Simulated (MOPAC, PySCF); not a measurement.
C2H7NSi, SMILES `N([SiH]=C)C` (C–Si–N–C torsion 0°), neutral singlet in the gas phase. 

Z-matrix (Å, degrees):
```
N
H 1 1.0064
C 1 1.4464 2 115.03
H 3 1.0911 1 109.49 2 177.16
H 3 1.0944 4 107.51 1 121.39
H 3 1.0950 4 107.60 5 116.71
Si 1 1.6905 2 119.01 3 -178.32
C 7 1.6942 1 127.02 2 177.98
H 8 1.0822 7 125.40 1 -0.58
H 8 1.0837 9 115.99 7 -179.75
H 7 1.4771 1 108.96 2 -2.10
```
Charge 0, spin multiplicity 1.

All levels are single points at this geometry (PBE0-D3(BJ)/def2-TZVP); Pople sets use spherical d functions. Orbital energies aren't observables, and empty levels follow the basis.

| level | HOMO (eV) | LUMO (eV) | gap (eV) | dipole (D) | vertical IE, Delta-SCF (eV) |
|---|---|---|---|---|---|
| PBE0-D3(BJ)/def2-TZVP in PySCF | -5.60 | 0.08 | 5.69 | 2.81 | 7.54 |
| ωB97X-D3(BJ)/def2-TZVP in PySCF | -7.89 | 2.07 | 9.96 | 2.91 | 7.68 |
| B3LYP/3-21G in PySCF | -4.91 | 0.56 | 5.47 | 2.37 | – |
| B3LYP/6-31G* in PySCF | -5.05 | 0.43 | 5.48 | 2.44 | 7.33 |
| M06-2X/6-31G* in PySCF | -6.37 | 1.36 | 7.73 | 2.49 | – |
| PBE/6-31G* in PySCF | -4.21 | -0.23 | 3.98 | 2.44 | 7.29 |
| HF/3-21G in PySCF | -7.57 | 3.90 | 11.47 | 2.44 | – |
| HF/STO-3G in PySCF | -4.88 | 8.35 | 13.23 | 2.11 | – |
| PM3 in MOPAC | -7.48 | 0.07 | 7.55 | 1.56 | – |
